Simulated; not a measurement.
Trial structure: TaC, multiplicity 4.

```xyz
2

Ta    -0.0144    -0.0247    -1.2187
C      0.0144     0.0247     1.2187
```
Charge 0, spin multiplicity 4.

Question: What does the optimisation end at, by B3LYP (VWN5)/def2-TZVP with def2 ECPs, unrestricted as run?

Answer: After 7 energy evaluations the energy has fallen by 52.6 kcal/mol and the intended bonds are there. The end point (C∞v): minimum.

Final geometry:
```xyz
2

Ta    -0.0105    -0.0180    -0.8883
C      0.0105     0.0180     0.8883
```

At this level the state lies 7.08 kcal/mol above the end found at multiplicity 2, a state with doubts of its own. At the end point <S²> = 3.76. Spin–orbit coupling is left out, which matters for heavy atoms. Bonds are judged by distance (1.2 times the sum of covalent radii, 1.32 for bridging hydrogen, 1.5 where pieces are held stiffly; atoms across a flat four-ring of two O, N, S or halogen bridges, and doubly bridged s-block atoms, are not joined).

The first relaxation and Hessian took roughly 110 core-seconds.
